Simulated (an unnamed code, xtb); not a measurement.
One start relaxed at several levels (xtb for GFN2-xTB, else the unnamed code in def2-TZVP; correlated levels with the program's default frozen cores; the unnamed code runs restricted): GaH(CH3)2, start shape: trigonal planar.

```xyz
10

Ga    -0.0396     0.5523    -0.5070
H     -0.1207     1.6826    -1.5445
C     -1.6223     0.1177     0.6153
H     -2.2294    -0.6349     0.1122
H     -1.2900    -0.2689     1.5787
H     -2.2163     1.0182     0.7710
C      1.6479    -0.4757    -0.2867
H      1.6392    -1.3368    -0.9549
H      2.4973     0.1630    -0.5291
H      1.7337    -0.8175     0.7447
```
Charge 0, spin multiplicity 1.

MP2 started from a stationary point reached with PBE0/def2-TZVP. Bonds are judged by distance (1.2 times the sum of covalent radii, 1.32 for bridging hydrogen, 1.5 where pieces are held stiffly; atoms across a flat four-ring of two O, N, S or halogen bridges, and doubly bridged s-block atoms, are not joined).

```tsv
level	first stationary point	lowering from it (kcal/mol)	final structure	point group	C–Ga bonds (Å)	C–H bonds (Å)	Ga–H bonds (Å)	lowest mode (cm⁻¹)	rough cost (core-s, shared machine)
GFN2-xTB	minimum	0.0	same bonds, trigonal planar	C2v	2.032	1.094 to 1.095	1.596	24	-
PBE	minimum	0.0	same bonds, trigonal planar	C2v	1.984	1.098 to 1.101	1.590	35	100
PBE0	minimum	0.0	same bonds, trigonal planar	C2v	1.972	1.091 to 1.094	1.581	31	200
MP2	very flat minimum (lowest mode 10 cm⁻¹; its symmetry is not resolved)	0.0	same bonds, trigonal planar	C2v	[?]	[?]	[?]	10	300 (from a pre-relaxed start)
```

Question: Estimate the withheld MP2 entries.

Answer: 
- MP2, C–Ga bonds (Å): 1.966
- MP2, C–H bonds (Å): 1.090 to 1.093
- MP2, Ga–H bonds (Å): 1.568
